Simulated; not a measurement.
`B[CH2][Al]([CH3])[SiH3]` + H₂S → `[CH3][Al]([SiH3])[SH]` + `BC`  (ligand exchange at the Al–C bond)

Calculated with an electronic-structure code (gas phase, PBE0-D4/def2-TZVP geometries, no zero-point term in ΔE). CCSD(T)/CBS adds triple-zeta CCSD(T) − MP2 to the extrapolated MP2 energy (def2 sets, frozen cores). This one scheme is used for every species. DFT in def2-TZVPP. B3LYP here is the variant with VWN-RPA as its local correlation; programs differ in this. One conformer a species, not always the lowest.

`B[CH2][Al]([CH3])[SiH3]`:

Z-matrix (Å, degrees):
```
C
Al 1 1.998
B 1 1.505 2 101.7
H 1 1.092 2 104.0 3 123.9
H 1 1.097 2 98.8 3 -119.6
Si 2 2.456 1 118.4 3 72.5
C 2 1.949 1 118.0 3 -110.7
H 3 1.201 1 120.9 2 92.2
H 3 1.201 1 120.7 2 -81.7
H 6 1.491 2 112.4 1 23.1
H 6 1.492 2 112.7 1 144.9
H 6 1.493 2 109.9 1 -96.1
H 7 1.092 2 113.2 1 169.6
H 7 1.096 2 110.0 1 -70.3
H 7 1.094 2 111.0 1 47.4
```

H₂S:

Cartesian coordinates in Å:
```
S -0.504 0.182 -0.310
H 0.107 0.613 0.803
H 0.398 -0.794 -0.492
```

`[CH3][Al]([SiH3])[SH]`:

```xyz
11

C    -1.328    0.367    1.275
Al   -0.051   -0.463    0.056
Si    1.460    0.774   -1.425
S     0.120   -2.644   -0.065
H    -2.007    1.029    0.728
H    -0.806    0.990    2.008
H    -1.931   -0.362    1.820
H     2.327   -0.127   -2.237
H     2.354    1.679   -0.645
H     0.695    1.637   -2.371
H    -0.831   -2.879    0.856
```

`BC`:

Cartesian coordinates in Å:
```
B 0.144 0.066 0.865
C -0.108 -0.129 -0.650
H -0.771 0.182 1.631
H 1.257 0.174 1.295
H -1.062 -0.595 -0.907
H -0.167 0.905 -1.035
H 0.707 -0.603 -1.200
```

```tsv
level	ΔE (kJ/mol)
PBE-D4	-81.2
BLYP-D4	-83.4
r2SCAN-D4	-86.5
B3LYP-D4	-86.8
r2SCANh-D4	-87.4
PBE	-83.5
LC-ωPBE	-87.3
HF/def2-TZVPP	-106.2
```

(1) What does CCSD(T)/CBS give? (An estimate is asked.)

Largest T1 diagnostic among the species: 0.012.

Answers

(1) Computed: -85.9 kJ/mol. The listed levels differ from it by 4.7, 2.5, -0.6, -0.9, -1.5, 2.4, -1.4, -20.3 kJ/mol.

Leaving LDA and LC-ωPBE aside and taking each functional with its dispersion term where it has one, the values, not all of them listed here, spread over 11.7 kJ/mol, from BHLYP-D4 to revPBE-D4. LDA lies +7.8 kJ/mol from PBE without D4. The D4 term adds +3.3 kJ/mol with B3LYP and +2.1 kJ/mol with PBE0; it sums over pairs of atoms, weighted by their polarisabilities, and B3LYP, whose exchange is more repulsive, gets the larger term. From PBE to PBE0 (25 % exact exchange), in def2-TZVPP and without D4, ΔE moves by −4.1 kJ/mol.

CCSD(T)/CBS has its own doubt, a few kJ/mol and more with outer-core shells, so smaller differences from it don't rank the levels.

Wall-clock times of runs on species here (3 to 15 atoms): revPBE-D4/def2-TZVPP single point (4 runs), 0.15 to 2.6 s each; BLYP-D4/def2-TZVPP single point (4 runs), 0.2 to 2.6 s each; LC-wPBE/def2-TZVPP single point (3 runs), 1.5 to 3.2 s each; BHLYP-D4/def2-TZVPP single point (4 runs), 1.4 to 75 s each; PBE0-D4/def2-TZVP relaxation (4 runs), 0.6 s to 5.1 min each; PBE0-D4/def2-TZVP vibrational analysis (4 runs), 2.9 s to 3.8 min each. They ran on 2 to 4 threads of AMD EPYC 7B13 or Arm Neoverse V1 (where recorded). Some hosts were shared with other jobs. The program was a development build.
